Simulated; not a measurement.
Reactions of FH4NSSi (`N[SiH](F)S`).

Gas-phase electronic energies from the program, PBE0-D4/def2-TZVP geometries. CCSD(T)/CBS adds triple-zeta CCSD(T) − MP2 to the extrapolated MP2 energy (def2 sets, frozen cores). This one scheme is used for every species. DFT in def2-TZVPP. For Ga outer-core shells are correlated without core-valence functions, which leaves a few kJ/mol of doubt a bond. Scalar relativity is left out up to krypton. One conformer a species, not always the lowest. Close contacts that the SMILES don't draw, and that count in the energies: Ga···S 2.70 Å in `N[SiH](S)[GaH2]`.

| reaction | MP2/CBS(def2) (kJ/mol) | B2PLYP (kJ/mol) | ωB97M-V (kJ/mol) |
| --- | --- | --- | --- |
| `N[SiH](F)S` + CH₃NH₂ → `CN[SiH](N)S` + H–F | 79 | 93 | 88 |
| `N[SiH](F)S` + H₂S → `F[SiH](S)S` + NH₃ | 8 | 14 | 13 |
| `N[SiH](F)S` + `O[SiH3]` → `O[SiH2][SiH](F)S` + NH₃ | 92 | 89 | 89 |
| `N[SiH](F)S` + H₂ → `N[SiH2]S` + H–F | 143 | 142 | 143 |
| `N[SiH](F)S` → `NS` + `F[SiH]` | 476 | 438 | 438 |
| `N[SiH](F)S` + `[GaH3]` → `N[SiH](S)[GaH2]` + H–F | 134 | 150 | 146 |
| `N[SiH](F)S` → NH₃ + `F[Si]S` | 236 | 210 | 211 |
| `N[SiH](F)S` + HCl → `N[SiH](F)Cl` + H₂S | -40 | -42 | -42 |
| `N[SiH](F)S` + H₂O → `O[SiH](F)S` + NH₃ | -38 | -43 | -41 |
| `N[SiH](F)S` + H–F → `F[SiH](F)S` + NH₃ | -71 | -80 | -76 |

Task: Give the CCSD(T)/CBS values in the same order. (An estimate is asked.)

Result: The calculation gave: 82, 11, 84, 138, 449, 133, 219, -40, -39, -74 kJ/mol.

Largest T1 diagnostic: 0.015, for `F[Si]S`.

Wall times of runs on species here (2 to 13 atoms): PBE0-D4/def2-TZVPP single point (21 runs), 0.05 to 7 s each on 2 to 4 threads; PBE0-D4/def2-TZVP vibrational analysis (19 runs), 0.15 s to 2.3 min each on 2 threads, plus one NVIDIA H100 GPU for one of the runs. They ran on various AMD EPYC and Arm Neoverse processors (where recorded). Some hosts and some GPUs were shared with other jobs. The program was a development build.
